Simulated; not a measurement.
Reactions of `CC[O][In]([CH3])[Cl]`.

Gas-phase electronic energies from the program, PBE0-D4/def2-TZVP geometries. CCSD(T)/CBS adds triple-zeta CCSD(T) − MP2 to the extrapolated MP2 energy (def2 sets, frozen cores). def2 core potentials past Kr. For Ge, I, In, Se outer-core shells are correlated without core-valence functions, which leaves a few kJ/mol of doubt a bond. Scalar relativity is left out up to krypton. One conformer a species, not always the lowest.

(1) Order these by ΔE at CCSD(T)/CBS, lowest first. (An estimate is asked.)
A. `CC[O][In]([CH3])[Cl]` + HI → `[CH3][In]([Cl])[I]` + `CCO`
B. `CC[O][In]([CH3])[Cl]` + `C[O][GeH]([SH])[Cl]` → `C[O][GeH]([Cl])[S]C` + `C[O][In]([CH3])[Cl]`
C. `CC[O][In]([CH3])[Cl]` + `O[SiH2][SeH]` → `C[Se][SiH2]O` + `CC[O][InH][Cl]`
D. `CC[O][In]([CH3])[Cl]` + `CO[SiH3]` → `CCCO[SiH3]` + `[CH3][In]([OH])[Cl]`

Largest T1 diagnostic: 0.015, for `CC[O][InH][Cl]`.

Results:

(1) A (-1.18 eV), D (-0.53 eV), B (+0.27 eV), C (+0.48 eV).

Wall-clock times of runs on species here: PBE0-D4/def2-TZVP vibrational analysis (7 runs), 3.6 s to 2.2 min each. They ran on 2 to 4 threads of various AMD EPYC, Arm Neoverse and Intel Xeon processors (where recorded). Some shared hosts; development build.
